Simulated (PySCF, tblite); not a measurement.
Isomers of [C6H6F]+ (charge +1). Computed values, GFN2-xTB/tblite, gas phase, harmonic and unscaled. This tight-binding method is rough: wavenumbers can miss measured ones by several per cent, in bad cases by 10 to 20. One conformer each.

Electronic energies: PBE0/pcSseg-1 single points on the GFN2-xTB geometries (PySCF, gas phase).

| SMILES | electronic energy, lowest = 0 (kcal/mol) |
| --- | --- |
| FC1=CC[CH+]C=C1 | 8.9 |
| C#C/C(F)=C/[CH+]C | 55.4 |
| C#C/C(F)=C\[CH+]C | 56.2 |
| C=C(F)C[c+]1cc1 | 57.3 |
| FC1=C[CH+]CC=C1 | 0.0 |
| C=C(C)c1[cH+]c1F | 54.7 |
| FC1=CC=C[CH+]C1 | 2.2 |

Q: How do GFN2-xTB zero-point energies change the relative energies?

A: 
```
           SMILES  ZPE (kcal/mol)  of it from modes above 1550 cm⁻¹  electronic (kcal/mol)  with ZPE, lowest = 0 (kcal/mol)  lowest mode (cm⁻¹)  rings
  FC1=C[CH+]CC=C1            61.6                              28.1                    0.0                              0.0                 159      1
  FC1=CC=C[CH+]C1            61.6                              28.1                    2.2                              2.1                 162      1
  FC1=CC[CH+]C=C1            61.2                              28.0                    8.9                              8.4                 194      1
 C=C(C)c1[cH+]c1F            60.3                              31.6                   54.7                             53.3                  77      1
C#C/C(F)=C/[CH+]C            59.3                              29.4                   55.4                             53.0                 105      0
C#C/C(F)=C\[CH+]C            59.3                              31.6                   56.2                             53.8                 110      0
  C=C(F)C[c+]1cc1            59.6                              31.7                   57.3                             55.3                  42      1
```

The zero-point energies span 2.3 kcal/mol, from `C#C/C(F)=C\[CH+]C` to `FC1=C[CH+]CC=C1`. The lowest isomer stays, but the order above it changes.

Q: And how do the electronic energies of GFN2-xTB itself compare?

A: `FC1=C[CH+]CC=C1` 0.0; `FC1=CC=C[CH+]C1` 0.9; `FC1=CC[CH+]C=C1` 5.1; `C=C(C)c1[cH+]c1F` 62.3; `C#C/C(F)=C/[CH+]C` 49.6; `C#C/C(F)=C\[CH+]C` 50.6; `C=C(F)C[c+]1cc1` 64.3 kcal/mol, lowest = 0. Against the energies above, taken from the same isomer `FC1=C[CH+]CC=C1`, the largest difference is 7.6 kcal/mol.

Q: What do entropy and thermal enthalpy add at 298.15 K and 1 bar (rigid rotor, harmonic oscillator, one conformer each)?

A: 
```
           SMILES  point group  symmetry number  S (cal/(mol K))  H − H(0) (kcal/mol)  ZPE + H − H(0) − TS (kcal/mol)
  FC1=C[CH+]CC=C1          C2v                2             75.1                 4.29                            43.5
  FC1=CC=C[CH+]C1           Cs                1             76.6                 4.31                            43.1
  FC1=CC[CH+]C=C1           Cs                1             76.5                 4.32                            42.7
C#C/C(F)=C/[CH+]C           Cs                1             86.8                 5.61                            39.0
C#C/C(F)=C\[CH+]C           Cs                1             87.0                 5.61                            38.9
  C=C(F)C[c+]1cc1           C1                1             86.9                 5.31                            39.0
```

Not tabulated: `C=C(C)c1[cH+]c1F` (point group not settled).

Wall times with 13 atoms in the input: PBE0/pcSseg-1 NMR shielding in PySCF (7 runs), 12 to 17 s each. They ran on one thread of various Arm Neoverse and Intel Xeon processors. Each time covers all that its run computed. The hosts were shared with other jobs.
